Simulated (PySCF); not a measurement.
C2H8AlClO3 (SMILES COC.[OH][Al]([OH])[Cl]), singlet, geometry from GFN2-xTB (such geometries of metal compounds can be far from the true shape), atoms displaced at random by about 0.03 Å a coordinate; PBE0/STO-3G, gradient (PySCF).

Input for PySCF:
```python
from pyscf import gto, scf, dft

mol = gto.M(
    atom='''
Al   -0.457864   -0.474011    0.430243
Cl   -1.123209    1.309623    1.275282
O     0.586319   -1.421598    1.310611
H     0.991604   -1.656303    2.130795
O    -1.412995   -1.332288   -0.654732
H    -2.237213   -1.457466   -1.010859
C     1.500911   -0.791809   -1.641322
O     0.876766    0.218795   -0.887887
C     1.274779    1.593772   -1.229322
H     2.618194   -0.670541   -1.484752
H     1.165932   -1.726352   -1.246837
H     1.294700   -0.662558   -2.723948
H     1.063515    1.766875   -2.270559
H     2.320599    1.670451   -1.011248
H     0.714900    2.214601   -0.618406
''',
    basis='sto-3g',
    charge=0,
    spin=0,
    verbose=4,
)

mf = dft.RKS(mol)
mf.xc = 'pbe0'
mf.conv_tol = 1e-11
mf.kernel()
g = mf.nuc_grad_method()
grad = g.kernel()
```

The log (banner, timings and long lists left out):

```
PySCF version 2.14.0

[INPUT] verbose = 4
[INPUT] num. atoms = 15
[INPUT] num. electrons = 74
[INPUT] charge = 0
[INPUT] spin (= nelec alpha-beta = 2S) = 0
[INPUT] symmetry False subgroup None
[INPUT] Mole.unit = angstrom
[INPUT] Symbol           X                Y                Z      unit          X                Y                Z       unit  Magmom
[INPUT]  1 Al    -0.457864000000  -0.474011000000   0.430243000000 AA   -0.865237562298  -0.895750970031   0.813041437011 Bohr   0.0
[INPUT]  2 Cl    -1.123209000000   1.309623000000   1.275282000000 AA   -2.122557390647   2.474828796431   2.409933711588 Bohr   0.0
[INPUT]  3 O      0.586319000000  -1.421598000000   1.310611000000 AA    1.107982331629  -2.686430879229   2.476695845842 Bohr   0.0
[INPUT]  4 H      0.991604000000  -1.656303000000   2.130795000000 AA    1.873859984023  -3.129959049295   4.026618977593 Bohr   0.0
[INPUT]  5 O     -1.412995000000  -1.332288000000  -0.654732000000 AA   -2.670173565380  -2.517659439045  -1.237264164989 Bohr   0.0
[INPUT]  6 H     -2.237213000000  -1.457466000000  -1.010859000000 AA   -4.227719852317  -2.754211575865  -1.910246660552 Bohr   0.0
[INPUT]  7 C      1.500911000000  -0.791809000000  -1.641322000000 AA    2.836310727347  -1.496302152966  -3.101649062223 Bohr   0.0
[INPUT]  8 O      0.876766000000   0.218795000000  -0.887887000000 AA    1.656847615330   0.413462627424  -1.677863259562 Bohr   0.0
[INPUT]  9 C      1.274779000000   1.593772000000  -1.229322000000 AA    2.408983179347   3.011792585000  -2.323081898903 Bohr   0.0
[INPUT] 10 H      2.618194000000  -0.670541000000  -1.484752000000 AA    4.947669600979  -1.267138845292  -2.805774642900 Bohr   0.0
[INPUT] 11 H      1.165932000000  -1.726352000000  -1.246837000000 AA    2.203292159866  -3.262332474595  -2.356180451974 Bohr   0.0
[INPUT] 12 H      1.294700000000  -0.662558000000  -2.723948000000 AA    2.446628413474  -1.252053161640  -5.147515697557 Bohr   0.0
[INPUT] 13 H      1.063515000000   1.766875000000  -2.270559000000 AA    2.009752079367   3.338909846341  -4.290734659666 Bohr   0.0
[INPUT] 14 H      2.320599000000   1.670451000000  -1.011248000000 AA    4.385296554940   3.156694894506  -1.910981764014 Bohr   0.0
[INPUT] 15 H      0.714900000000   2.214601000000  -0.618406000000 AA    1.350965206452   4.184989365188  -1.168617973788 Bohr   0.0

nuclear repulsion = 487.656094024146
number of shells = 33
number of NR pGTOs = 153
number of NR cGTOs = 51
basis = sto-3g
ecp = {}

******** <class 'pyscf.dft.rks.RKS'> ********
method = RKS
initial guess = minao
damping factor = 0
level_shift factor = 0
DIIS = <class 'pyscf.scf.diis.CDIIS'>
diis_start_cycle = 1
diis_space = 8
diis_damp = 0
SCF conv_tol = 1e-11
SCF conv_tol_grad = None
SCF max_cycles = 50
direct_scf = True
direct_scf_tol = 1e-13
XC library pyscf.dft.libxc version 7.1.2
    S. Lehtola, C. Steigemann, M. J. T. Oliveira, and M. A. L. Marques,  SoftwareX 7, 1–5 (2018)
XC functionals = pbe0
    C. Adamo and V. Barone,  J. Chem. Phys. 110, 6158 (1999)
    M. Ernzerhof and G. E. Scuseria,  J. Chem. Phys. 110, 5029 (1999)
radial grids:
    Treutler-Ahlrichs [JCP 102, 346 (1995); DOI:10.1063/1.469408] (M4) radial grids

becke partition: Becke, JCP 88, 2547 (1988); DOI:10.1063/1.454033
pruning grids: <function nwchem_prune>
grids dens level: 3
symmetrized grids: False
atomic radii adjust function: <function treutler_atomic_radii_adjust>
small_rho_cutoff = 0
Set gradient conv threshold to 3.16228e-06
Initial guess from minao.
tot grids = 187008
init E= -997.209602996702
  HOMO = -0.386633584930411  LUMO = -0.0328981022044623  gap/eV = 9.62563
cycle= 1 E= -996.612829723381  delta_E= 0.597  |g|= 0.861  |ddm|= 4.54
  HOMO = 0.103827273415704  LUMO = 0.218804653674364  gap/eV = 3.12869
cycle= 2 E= -996.623536210119  delta_E= -0.0107  |g|= 0.894  |ddm|= 2.51
  HOMO = -0.103314300870652  LUMO = 0.198485151290968  gap/eV = 8.21238
cycle= 3 E= -996.868876617696  delta_E= -0.245  |g|= 0.0701  |ddm|= 1.47
  HOMO = -0.0905843667291942  LUMO = 0.183757580700562  gap/eV = 7.46522
cycle= 4 E= -996.870596621162  delta_E= -0.00172  |g|= 0.0321  |ddm|= 0.169
  HOMO = -0.0932380295277951  LUMO = 0.188215925367259  gap/eV = 7.65875
cycle= 5 E= -996.870899756241  delta_E= -0.000303  |g|= 0.00442  |ddm|= 0.0453
  HOMO = -0.0934107654020765  LUMO = 0.188479988767012  gap/eV = 7.67064
cycle= 6 E= -996.870905744248  delta_E= -5.99e-06  |g|= 0.000985  |ddm|= 0.00729
  HOMO = -0.0933851938611475  LUMO = 0.188311747534144  gap/eV = 7.66536
cycle= 7 E= -996.870906059446  delta_E= -3.15e-07  |g|= 0.000117  |ddm|= 0.0015
  HOMO = -0.0933571538098474  LUMO = 0.18833210852768  gap/eV = 7.66516
cycle= 8 E= -996.870906064352  delta_E= -4.91e-09  |g|= 3.37e-05  |ddm|= 0.000245
  HOMO = -0.0933574408855584  LUMO = 0.188330280503568  gap/eV = 7.66511
cycle= 9 E= -996.870906064721  delta_E= -3.7e-10  |g|= 8.08e-06  |ddm|= 6.07e-05
  HOMO = -0.0933566021741883  LUMO = 0.188329112775654  gap/eV = 7.66506
cycle= 10 E= -996.870906064742  delta_E= -2.05e-11  |g|= 2.3e-06  |ddm|= 1.59e-05
  HOMO = -0.0933559875212955  LUMO = 0.18832939063123  gap/eV = 7.66505
cycle= 11 E= -996.870906064749  delta_E= -7.73e-12  |g|= 4.17e-07  |ddm|= 4.21e-06
  HOMO = -0.0933561288310628  LUMO = 0.188329371951336  gap/eV = 7.66505
Extra cycle  E= -996.870906064747  delta_E= 2.5e-12  |g|= 3.46e-07  |ddm|= 1.1e-06
converged SCF energy = -996.870906064747

******** <class 'pyscf.grad.rks.Gradients'> for <class 'pyscf.dft.rks.RKS'> ********
unit = Eh/Bohr
grid_response = False
--------------- RKS gradients ---------------
         x                y                z
0 Al     0.0004389984     0.0309502660     0.0086184651
1 Cl     0.0031703992    -0.0119720604    -0.0020234687
2 O     0.0309064927    -0.0112773387     0.0828786782
3 H    -0.0117124885    -0.0025055226    -0.0513117543
4 O    -0.1474565929    -0.0170034703    -0.0578623548
5 H     0.1108623247    -0.0002636569     0.0331093168
6 C    -0.0602674769    -0.0242981163     0.0287816205
7 O     0.0494137451    -0.0222956573    -0.0423343499
8 C    -0.0098785933     0.0690125804     0.0163257259
9 H     0.0153193163     0.0114698896     0.0068525389
10 H     0.0098830731     0.0287730831    -0.0063537010
11 H     0.0020868999     0.0071952191    -0.0005398927
12 H     0.0017274846    -0.0079539387     0.0235302283
13 H    -0.0296186376    -0.0097863547    -0.0014840706
14 H     0.0352212745    -0.0400199720    -0.0381823419
----------------------------------------------
```
